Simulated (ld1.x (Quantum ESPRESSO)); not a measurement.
## Scattering properties, ultrasoft potential for cobalt (Co)

| Quantity | Value |
| --- | --- |
| Element | cobalt |
| Generator | ld1.x (Quantum ESPRESSO) 7.5 |
| Type | ultrasoft |
| Functional | PBE |
| Relativity | scalar-relativistic |
| Frozen core | [Ne] |
| Valence charge | 17 |
| Reference configuration | 3s2 3p6 3d7 4s1.5 4p0 (charge +0.5) |
| Partial waves | 3s (bound): rcut 1.25, rcutus 1.50 bohr; 4s (bound): rcut 1.25, rcutus 1.50 bohr; 3p (bound): rcut 1.25, rcutus 1.55 bohr; 4p (bound, empty): rcut 1.25, rcutus 1.55 bohr; 3d (bound): rcut 1.45, rcutus 1.75 bohr; 3d channel at -0.15 Ry: rcut 1.45, rcutus 1.75 bohr |
| Local potential | all-electron potential smoothed inside 1.30 bohr (lloc = -1) |
| Core correction | none |
| Augmentation charge | PSQ, inside the norm-conserving radii |

The phase is arctan(r·u′/u) with u = r·R(r), unwrapped; energies in Ry, scanned from -10 to 5 Ry. A pole is an energy at which the radial function vanishes at the test radius. The pseudo phase is shifted by a multiple of π to meet the all-electron one at the reference energy, and phase errors are pseudo minus all-electron; the curves can meet again beyond the range given. Levels narrower than the energy grid can be missing from the lists of poles.

Problem. For each channel, where are the poles, and over which energies does the pseudopotential scatter like the atom?

Solution.

```tsv
channel	radius (bohr)	reference energy (Ry)	poles, all-electron	poles, pseudo	unbroken range about the reference energy with phases within 0.05 rad	phase error 1 Ry above the reference energy (rad)
s	1.91	-0.66	-7.76, 4.96	-7.76	the whole range	+0.001
p	1.91	-0.31	-5.00	-5.00, 3.93	below 0.9	-0.023
d	1.91	-0.91	-0.48	-0.48	the whole range	-0.000
```

The ghost test of this file was not conclusive. Its overlap operator is not positive definite in a basis up to 400 Ry (lowest eigenvalue s -0.03, p -0.0044), so the file is unfit for use: the generalised eigenproblem breaks down once the basis is large enough, and its test numbers describe a broken file.

Phases in the s channel:

```tsv
E (Ry)	all-electron	pseudo
-10.00	1.379	1.379
-9.76	1.375	1.375
-9.52	1.370	1.370
-9.28	1.364	1.364
-9.04	1.357	1.357
-8.80	1.347	1.347
-8.56	1.332	1.332
-8.32	1.304	1.304
-8.08	1.210	1.210
-7.84	-1.341	-1.341
-7.60	-1.686	-1.686
-7.36	-1.732	-1.732
-7.12	-1.752	-1.752
-6.88	-1.766	-1.766
-6.64	-1.776	-1.776
-6.40	-1.785	-1.785
-6.16	-1.793	-1.793
-5.92	-1.801	-1.801
-5.68	-1.809	-1.809
-5.44	-1.818	-1.817
-5.20	-1.826	-1.826
-4.96	-1.835	-1.835
-4.72	-1.845	-1.845
-4.48	-1.856	-1.855
-4.24	-1.867	-1.867
-4.00	-1.880	-1.879
-3.76	-1.894	-1.893
-3.52	-1.909	-1.909
-3.28	-1.926	-1.926
-3.04	-1.946	-1.946
-2.80	-1.969	-1.968
-2.56	-1.995	-1.995
-2.32	-2.026	-2.026
-2.08	-2.062	-2.062
-1.84	-2.107	-2.106
-1.60	-2.161	-2.161
-1.36	-2.229	-2.229
-1.12	-2.317	-2.317
-0.88	-2.432	-2.432
-0.64	-2.583	-2.583
-0.40	-2.782	-2.782
-0.16	-3.031	-3.031
0.08	-3.313	-3.312
0.32	-3.588	-3.587
0.56	-3.821	-3.820
0.80	-4.004	-4.003
1.04	-4.143	-4.141
1.28	-4.248	-4.246
1.52	-4.329	-4.327
1.76	-4.393	-4.391
2.00	-4.444	-4.442
2.24	-4.487	-4.484
2.48	-4.522	-4.520
2.72	-4.552	-4.550
2.96	-4.578	-4.575
3.20	-4.601	-4.598
3.44	-4.621	-4.618
3.68	-4.639	-4.636
3.92	-4.655	-4.652
4.16	-4.670	-4.666
4.40	-4.684	-4.680
4.64	-4.696	-4.692
4.88	-4.708	-4.704
```

Run time: the run behind this needed 1.3 s (wall time) on one thread (processor not recorded).
